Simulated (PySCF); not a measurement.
# Structure revision by computed shifts

A compound C7H13FSi2 gives the data below (simulated from a calculation) and was assigned the structure `F[SiH2]C#C[C@H]([SiH3])C1CCC1`.

13C{1H} NMR (computed): δ 176.5 (C), 153.2 (C), 27.1 (CH2), 23.9 (CH2), 23.0 (CH2), 21.2 (CH), 16.6 (CH3).

1H NMR (400 MHz, computed): δ 4.63 (m, 1H), 4.59 (m, 1H), 4.55 (m, 1H), 2.43 (m, 1H), 2.39 (m, 1H), 2.26 (m, 1H), 2.21 (m, 1H), 2.18 (m, 1H), 2.15 (m, 1H), 2.00 (s, 3H), 1.94 (m, 1H).

PySCF 2.14 calculation with GFN2-xTB geometry and PBE0/pcSseg-1 with gauge-including orbitals; a single conformation, in vacuum, no relativistic terms, rapidly exchanging positions averaged.

References, each an isolated molecule treated in the same way: 1H (σref 31.72) and 13C (σref 186.93) vs TMS.

Task: Compare with the shifts computed for the proposed structure, pairing carbons in order of shift.

Result: Atoms are numbered as in `[F:1][SiH2:2][C:3]#[C:4][C@H:5]([SiH3:6])[CH:7]1[CH2:8][CH2:9][CH2:10]1` (H(Xn): hydrogen on atom n).

| atom | computed for proposal | given list | difference |
| --- | --- | --- | --- |
| C4 | 120.0 | 176.5 | -56.5 |
| C3 | 83.8 | 153.2 | -69.4 |
| C7 | 36.9 | 27.1 | +9.8 |
| C10 | 30.7 | 23.9 | +6.8 |
| C8 | 28.7 | 23.0 | +5.7 |
| C5 | 26.6 | 21.2 | +5.4 |
| C9 | 15.9 | 16.6 | -0.7 |

The rms difference is 34.2 ppm and the largest -69.4 ppm at C3 (alkyne carbon). The carbon types in order of shift don't match either: C, C, CH, CH2, CH2, CH, CH2 for the proposal against C, C, CH2, CH2, CH2, CH, CH3 in the data. The proposal doesn't fit.

Task: Which isomer fits?

Result: SMILES CC1=C(F)[SiH2][Si@@H]1C1CCC1.

Carbon types of the structure: 2 × C, 1 × CH, 3 × CH2, 1 × CH3, leaving 3 H on heteroatoms. δC 176.5, 153.2: fully substituted alkene carbon. δC 27.1, 23.9, 23.0: sp3 CH2 in a ring; a saturated carbon with 2 carbon neighbours and no heteroatom attached. δC 16.6: allylic methyl carbon; a saturated carbon with 1 carbon neighbour and no heteroatom attached. δH 2.00: hydrogen on an allylic methyl carbon; allylic position.

Other isomers checked: C=C(C)[C@@H]1[SiH2]C=C[SiH2][C@H]1F (rms 64.9 ppm).

This is the structure that produced the data.

Splittings by 19F in the carbon and heteronuclear signals aren't shown, as no couplings were computed. Shifts are as computed. Against solution values, carbons near 30 ppm lie about +3 ppm off and those near 130 ppm about +5 ppm. Of 1309 compounds with measured shifts, 239 miss one by over three times the rms of a fit or turn the order of signals round; such compounds aren't used in these exercises. No couplings were computed; multiplicities are counted from neighbouring protons, with m where these are inequivalent, close in shift, in a saturated or five-membered ring or joined by F or P, and br s for small geminal =CH2 splittings.

Run times: 3 timed runs behind this (PBE0/pcSseg-1 NMR shielding; inputs of 23 atoms) took 66 s to 2.3 min of wall time each, on one thread of Arm Neoverse N1 or Arm Neoverse V2. The hosts were shared with other jobs, which can slow a run.
